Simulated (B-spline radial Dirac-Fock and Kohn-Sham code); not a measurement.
# Am: non-radiative channels of the 2p1/2 vacancy

System: atomic americium, [Rn] 5f9 (not the ground configuration).

The run's input, task.json:

```json
{"items": [{
  "Z": 95,
  "q": 0,
  "cfg": [[1, 0, 2], [2, 0, 2], [2, 1, 6], [3, 0, 2], [3, 1, 6], [3, 2, 10], [4, 0, 2], [4, 1, 6], [4, 2, 10], [4, 3, 14], [5, 0, 2], [5, 1, 6], [5, 2, 10], [5, 3, 9], [6, 0, 2], [6, 1, 6]],
  "A": 243,
  "rrms": 5.9048,
  "do": ["binding", "quiet", "decay"],
  "holes": ["K", "L1", "L2", "L3", "M1", "M2", "M3", "M4", "M5", "N1", "N2", "N3", "N4", "N5", "N6", "N7"]
}]}
```

Command: `python xray_run.py task.json out`

Level of theory: one-electron (LDA, Dirac) transition rates at Dirac-Fock energies; a radial B-spline solver. Kinetic energies are configuration averages from the vacuum level; the two-hole energies are estimated from single-hole states.

```csv
transition,kinetic energy (eV),width (meV),share (%)
L2-L3M4,216.7,1380,24.3
L2-L3M5,433.8,307,5.4
L2-L3N2,2950.9,256,4.5
L2-L3N4,3518.1,274,4.8
L2-L3N5,3572.0,65.0,1.1
L2-M1M2,10995.7,148,2.6
L2-M2M2,11363.1,145,2.6
L2-M2M3,12421.1,351,6.2
L2-M2M4,13030.8,156,2.7
L2-M2M5,13225.4,224,3.9
L2-M3M4,14068.7,182,3.2
L2-M4M4,14666.9,129,2.3
L2-M4M5,14871.7,519,9.1
L2-M2N3,16002.9,90.2,1.6
L2-M4N5,17986.6,119,2.1
L2-M5N4,18139.5,87.2,1.5
```

Coster-Kronig rates are the weakest part of this model and often come out 1.5 to 2.5 times too large. The listed channels hold 78 % of the non-radiative rate. Summed by principal shells, of 5.67 eV in all: LMM 34.1 %, LLM 29.7 %, LMN 15.2 %, LLN 12.4 %, LMO 3.2 %, LLO 2.6 %.

Values without a named source are computed, but for edge energies of neutral atoms, which are taken from tables.
